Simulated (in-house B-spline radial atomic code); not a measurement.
Ionisation energies along the 67-electron series, configuration [Kr] 4d10 4f14 5s2 5p5, as differences of self-consistent energies. Dirac energy differences include first-order Breit, QED and recoil terms. NIST's values go from ground level to ground level; the uncertainty of those that are theory runs from under 0.1 % in few-electron ions to several per cent in heavy many-electron ones. Computed with an all-electron radial atomic-structure program (B-spline basis): Dirac-Hartree-Fock, average of the configuration, finite nuclei.

For ions that NIST doesn't list, the configuration is carried over from the isoelectronic series.

| ion | configuration after | ionisation energy (eV) | IE/(q+1)² (eV) | Breit and QED recoil part (eV) | tabulated value (eV) | computed minus tabulated (eV) |
| --- | --- | --- | --- | --- | --- | --- |
| Bk30+ | [Kr] 4d10 4f14 5s2 5p4 | 1021.4 | 1.0628 | -1.3681 | 1000 | 21.4 |
| Cf31+ | [Kr] 4d10 4f14 5s2 5p4 | ? | ? | ? | ? | ? |
| Es32+ | [Kr] 4d10 4f14 5s2 5p4 | 1130.4 | 1.038 | -1.5573 | 1100 | 30.4 |
| Fm33+ | [Kr] 4d10 4f14 5s2 5p4 | 1187.0 | 1.0268 | -1.6586 | 1150 | 37.0 |
| Md34+ | [Kr] 4d10 4f14 5s2 5p4 | ? | ? | ? | ? | ? |
| No35+ | [Kr] 4d10 4f14 5s2 5p4 | 1304.2 | 1.0063 | -1.8752 | 1260 | 44.2 |
| Lr36+ | [Kr] 4d10 4f14 5s2 5p4 | 1364.8 | 0.99695 | -1.9909 | 1320 | 44.8 |
| Rf37+ | [Kr] 4d10 4f14 5s2 5p4 | 1426.9 | 0.98814 | -2.1117 | - | - |
| Db38+ | [Kr] 4d10 4f14 5s2 5p4 | 1490.3 | 0.97985 | -2.2379 | - | - |
| Sg39+ | [Kr] 4d10 4f14 5s2 5p4 | 1555.2 | 0.97202 | -2.3697 | - | - |
| Bh40+ | [Kr] 4d10 4f14 5s2 5p4 | ? | ? | ? | - | - |
| Hs41+ | [Kr] 4d10 4f14 5s2 5p4 | 1689.3 | 0.95766 | -2.6507 | - | - |
| Mt42+ | [Kr] 4d10 4f14 5s2 5p4 | 1758.5 | 0.95107 | -2.8005 | - | - |

Q: Fill in the row of Cf31+.

A: ionisation energy (eV): 1075.2; IE/(q+1)² (eV): 1.05; Breit and QED recoil part (eV): -1.4605; tabulated value (eV): 1050; computed minus tabulated (eV): 25.2.

Q: Fill in the row of Md34+.

A: ionisation energy (eV): 1244.9; IE/(q+1)² (eV): 1.0162; Breit and QED recoil part (eV): -1.7645; tabulated value (eV): 1210; computed minus tabulated (eV): 34.9.

Q: Fill in the row of Bh40+.

A: ionisation energy (eV): 1621.5; IE/(q+1)² (eV): 0.96463; Breit and QED recoil part (eV): -2.5072.

Where a p, d or f electron is removed, the computed value is a mean over both j, so it misses the tabulated one by a part of the spin-orbit splitting; averaging over terms and missing correlation add to the gap, relatively most at low charge.

Run times: 26 timed runs behind this took 0.86 to 1.6 s of wall time each (median 1 s), on one thread (processor not recorded).
